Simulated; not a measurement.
Results of a calculation; reference values are marked as such.
The radium ion Ra3+, 85 electrons, occupied as [Xe] 4f14 5d10 6p5 7p2 (not the ground configuration).

Code: a radial shooting solver on a logarithmic mesh with Libxc functionals. Model: non-relativistic Kohn-Sham, TPSS, spin-polarised, spherical densities, point nucleus; open shells are filled with parallel spins first (spin-orbit coupling, left out, can overturn this in heavy ions); meta-GGA in the generalised Kohn-Sham scheme; relativity is left out, which matters for an element this heavy.

Energy parts (hartree):
| part | energy |
|---|---|
| total | -23093.1886 |
| kinetic | 23088.3988 |
| electron-nucleus | -54709.9744 |
| Hartree | 8931.8667 |
| exchange-correlation | -403.4797 |

Orbitals (lengths in bohr, moments of r in powers of bohr; r(max) is where P^2 peaks; r(90%) holds 90 % of the orbital's charge):
| orbital | occ. | eigenvalue (hartree) | r(90%) | r(max) |
|---|---|---|---|---|
| 1s up | 1 | -3368.052 | 0.0305 | 0.01141 |
| 1s down | 1 | -3368.050 | 0.0305 | 0.01141 |
| 2s up | 1 | -578.9690 | 0.110 | 0.06180 |
| 2s down | 1 | -578.9684 | 0.110 | 0.06180 |
| 2p up | 3 | -559.0595 | 0.0980 | 0.04788 |
| 2p down | 3 | -559.0580 | 0.0980 | 0.04788 |
| 3s up | 1 | -144.1441 | 0.262 | 0.1675 |
| 3s down | 1 | -144.1431 | 0.262 | 0.1675 |
| 3p up | 3 | -134.5369 | 0.254 | 0.1572 |
| 3p down | 3 | -134.5355 | 0.254 | 0.1572 |
| 3d up | 5 | -116.6596 | 0.229 | 0.1229 |
| 3d down | 5 | -116.6582 | 0.229 | 0.1229 |
| 4s up | 1 | -36.00927 | 0.552 | 0.3678 |
| 4s down | 1 | -36.00769 | 0.552 | 0.3678 |
| 4p up | 3 | -31.65235 | 0.559 | 0.3651 |
| 4p down | 3 | -31.65046 | 0.559 | 0.3651 |
| 4d up | 5 | -23.58121 | 0.572 | 0.3538 |
| 4d down | 5 | -23.57899 | 0.572 | 0.3538 |
| 4f up | 7 | -12.50758 | 0.592 | 0.3046 |
| 4f down | 7 | -12.50501 | 0.592 | 0.3045 |
| 5s up | 1 | -8.50226 | 1.16 | 0.7723 |
| 5s down | 1 | -8.49657 | 1.16 | 0.7726 |
| 5p up | 3 | -6.89308 | 1.23 | 0.8005 |
| 5p down | 3 | -6.88717 | 1.22 | 0.8008 |
| 5d up | 5 | -4.13315 | 1.43 | 0.8744 |
| 5d down | 5 | -4.12431 | 1.42 | 0.8743 |
| 6s up | 0 | -2.20710 | 2.49 | 1.664 |
| 6s down | 0 | -2.16328 | 2.50 | 1.662 |
| 6p up | 3 | -1.73773 | 2.76 | 1.807 |
| 6p down | 2 | -1.69451 | 2.77 | 1.810 |
| 6d up | 0 | -1.02612 | 3.65 | 2.232 |
| 6d down | 0 | -0.98747 | 3.61 | 2.240 |
| 7p up | 2 | -0.69428 | 5.55 | 3.897 |

The highest occupied level is 7p up at -18.892 eV. The configuration is held as typed, so some empty levels lie below it. Virial ratio -V/T = 2.00021. The electron density at the nucleus is 4.911e+05 e/bohr^3. The spin density at the nucleus is 0.3420 e/bohr^3 (1s -0.0601, 2s 0.0376, 3s 0.0624, 4s 0.0609, 5s 0.2412). Summed over all electrons, <r^2> = 80.56 bohr^2, which gives a Langevin (diamagnetic) susceptibility term of -63.8 x 10^-6 cm^3/mol. The density falls to 0.001 e/bohr^3 at r = 5.28 bohr. Spin moment in Bohr magnetons: 3.

Cost: the calculation behind this took 0.33 s of wall time on one thread (processor not recorded).
